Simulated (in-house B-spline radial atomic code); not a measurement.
Successive ionisation energies of bohrium; each step leads to the configuration of the next row (after the last: bare). NIST's values go from ground level to ground level; the uncertainty of those that are theory runs from under 0.1 % in few-electron ions to several per cent in heavy many-electron ones. Computed with a radial B-spline atomic code at the basis-set limit: non-relativistic Hartree-Fock, average of the configuration, point nuclei.

For ions that NIST doesn't list, the configuration is carried over from the isoelectronic series.

This level leaves out relativity, spin-orbit splitting included, which matters for heavy ions.

```json
{"ion": "Bh87+", "configuration": "[Ar] 3d2", "ionisation energy (eV)": "12632.1", "tabulated value (eV)": "13070", "tabulated kind": "tabulated theory", "computed minus tabulated (eV)": "-438", "highest orbital": "3d", "largest mean radius (bohr)": "0.13674"}
{"ion": "Bh88+", "configuration": "[Ar] 3d1", "ionisation energy (eV)": "12847.0", "tabulated value (eV)": "13300", "tabulated kind": "tabulated theory", "computed minus tabulated (eV)": "-453", "highest orbital": "3d", "largest mean radius (bohr)": "0.13628"}
{"ion": "Bh89+", "configuration": "[Ne] 3s2 3p6", "ionisation energy (eV)": "13408.7", "tabulated value (eV)": "13900", "tabulated kind": "tabulated theory", "computed minus tabulated (eV)": "-491", "highest orbital": "3p", "largest mean radius (bohr)": "0.13583"}
{"ion": "Bh90+", "configuration": "[Ne] 3s2 3p5", "ionisation energy (eV)": "13591.0", "tabulated value (eV)": "14100", "tabulated kind": "tabulated theory", "computed minus tabulated (eV)": "-509", "highest orbital": "3p", "largest mean radius (bohr)": "0.1355"}
{"ion": "Bh91+", "configuration": "[Ne] 3s2 3p4", "ionisation energy (eV)": "13774.1", "tabulated value (eV)": "14300", "tabulated kind": "tabulated theory", "computed minus tabulated (eV)": "-526", "highest orbital": "3p", "largest mean radius (bohr)": "0.13517"}
{"ion": "Bh92+", "configuration": "[Ne] 3s2 3p3", "ionisation energy (eV)": "13958.0", "tabulated value (eV)": "14500", "tabulated kind": "tabulated theory", "computed minus tabulated (eV)": "-542", "highest orbital": "3p", "largest mean radius (bohr)": "0.13485"}
{"ion": "Bh93+", "configuration": "[Ne] 3s2 3p2", "ionisation energy (eV)": "14142.9", "tabulated value (eV)": "17000", "tabulated kind": "tabulated theory", "computed minus tabulated (eV)": "-2857", "highest orbital": "3p", "largest mean radius (bohr)": "0.13452"}
{"ion": "Bh94+", "configuration": "[Ne] 3s2 3p1", "ionisation energy (eV)": "14328.5", "tabulated value (eV)": "17300", "tabulated kind": "tabulated theory", "computed minus tabulated (eV)": "-2971", "highest orbital": "3p", "largest mean radius (bohr)": "0.1342"}
{"ion": "Bh95+", "configuration": "[Ne] 3s2", "ionisation energy (eV)": "14680.4", "tabulated value (eV)": "17700", "tabulated kind": "tabulated theory", "computed minus tabulated (eV)": "-3020", "highest orbital": "3s", "largest mean radius (bohr)": "0.13387"}
{"ion": "Bh96+", "configuration": "[Ne] 3s1", "ionisation energy (eV)": "14862.8", "tabulated value (eV)": "18000", "tabulated kind": "tabulated theory", "computed minus tabulated (eV)": "-3137", "highest orbital": "3s", "largest mean radius (bohr)": "0.13351"}
{"ion": "Bh97+", "configuration": "[He] 2s2 2p6", "ionisation energy (eV)": "34296.3", "tabulated value (eV)": "35200", "tabulated kind": "tabulated theory", "computed minus tabulated (eV)": "-904", "highest orbital": "2p", "largest mean radius (bohr)": "0.057852"}
{"ion": "Bh98+", "configuration": "[He] 2s2 2p5", "ionisation energy (eV)": "34780.4", "tabulated value (eV)": "35700", "tabulated kind": "tabulated theory", "computed minus tabulated (eV)": "-920", "highest orbital": "2p", "largest mean radius (bohr)": "0.057688"}
{"ion": "Bh99+", "configuration": "[He] 2s2 2p4", "ionisation energy (eV)": "35267.3", "tabulated value (eV)": "36300", "tabulated kind": "tabulated theory", "computed minus tabulated (eV)": "-1033", "highest orbital": "2p", "largest mean radius (bohr)": "0.057525"}
{"ion": "Bh100+", "configuration": "[He] 2s2 2p3", "ionisation energy (eV)": "35757.0", "tabulated value (eV)": "36800", "tabulated kind": "tabulated theory", "computed minus tabulated (eV)": "-1043", "highest orbital": "2p", "largest mean radius (bohr)": "0.057363"}
{"ion": "Bh101+", "configuration": "[He] 2s2 2p2", "ionisation energy (eV)": "36249.4", "tabulated value (eV)": "46100", "tabulated kind": "tabulated theory", "computed minus tabulated (eV)": "-9851", "highest orbital": "2p", "largest mean radius (bohr)": "0.057201"}
{"ion": "Bh102+", "configuration": "[He] 2s2 2p1", "ionisation energy (eV)": "36744.6", "tabulated value (eV)": "46900", "tabulated kind": "tabulated theory", "computed minus tabulated (eV)": "-10155", "highest orbital": "2p", "largest mean radius (bohr)": "0.057041"}
{"ion": "Bh103+", "configuration": "[He] 2s2", "ionisation energy (eV)": "37359.1", "tabulated value (eV)": "47800", "tabulated kind": "tabulated theory", "computed minus tabulated (eV)": "-10441", "highest orbital": "2s", "largest mean radius (bohr)": "0.056881"}
{"ion": "Bh104+", "configuration": "[He] 2s1", "ionisation energy (eV)": "37791.3", "tabulated value (eV)": "-", "tabulated kind": "-", "computed minus tabulated (eV)": "-", "highest orbital": "2s", "largest mean radius (bohr)": "0.056733"}
{"ion": "Bh105+", "configuration": "1s2", "ionisation energy (eV)": "153954.8", "tabulated value (eV)": "187260", "tabulated kind": "tabulated theory", "computed minus tabulated (eV)": "-33305", "highest orbital": "1s", "largest mean radius (bohr)": "0.014068"}
{"ion": "Bh106+", "configuration": "1s1", "ionisation energy (eV)": "155771.6", "tabulated value (eV)": "190329", "tabulated kind": "tabulated theory", "computed minus tabulated (eV)": "-34557", "highest orbital": "1s", "largest mean radius (bohr)": "0.014019"}
```

**Question.** Where is the largest jump?

**Answer.** From Bh104+ to Bh105+, by a factor of 4.07 (37791 to 153950 eV); the highest orbital goes from 2s to 1s.

Timing: 20 timed runs behind this took 0.01 to 0.05 s of wall time each (median 0.03 s), on one thread (processor not recorded).
